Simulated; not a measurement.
The numbers below are computed, except where a source is named.
Numerical settings for the seaborgium ion Sg7+, [Rn] 5f13. Level of theory: Dirac Kohn-Sham, LDA (Slater exchange, Perdew-Wang correlation), spin-unpolarised, spherical densities, finite nucleus; open shells fill j = l - 1/2 first; Fermi nuclear charge, rms radius 5.97 fm (estimated from 0.836 A^(1/3) + 0.57 fm) (a radial shooting solver on a logarithmic mesh with Libxc functionals). The defaults (mesh step 0.008 in ln r, mesh end at 40 bohr or more with all orbitals vanishing there, Anderson mixing 0.5 over 9 steps, residual threshold near 1e-9 with the energy settled to 1e-9 hartree or 1e-11 of itself, here a cap of 65 iterations) give E = -40715.053 hartree and 5f7/2 at -118.50 eV in 15 iterations. Run on one thread of a shared host, so times are rough (Intel(R) Xeon(R) Platinum 8488C): 0.33 s of CPU time, 0.33 s wall, 15 iterations on 2189 mesh points. Changes against that run (0 stands for a change within the tolerance of the run):

setting                    iterations  converged  E (mhartree)  e(5f7/2) (meV)  CPU (s)
mesh step in ln r 0.2               4         no      diverged               -     0.02
mesh step in ln r 0.05             15        yes        +0.984          -0.197     0.09
mesh step in ln r 0.12              4         no      diverged               -     0.02
mesh end (bohr) 20                 15        yes             0               0     0.35
mesh end (bohr) 5                  15        yes      +0.00526           +0.16     0.33
residual threshold 1e-05           11        yes             0          +0.502     0.29
residual threshold 0.1              9        yes      +0.00158           -27.6     0.26
mixing 0.05                        21        yes             0               0     0.42
linear mixing, mixing 0.2          65         no             0        -0.00923     0.98
linear mixing, mixing 0.8          65         no             0               0        1
mixing history 2                   21        yes             0               0     0.32
iteration cap 2                     2         no     +2.64e+04       -1.03e+05     0.05

No run marked as converged misses the energy by more than 1 mhartree. A mesh that ends early acts as a hard wall.
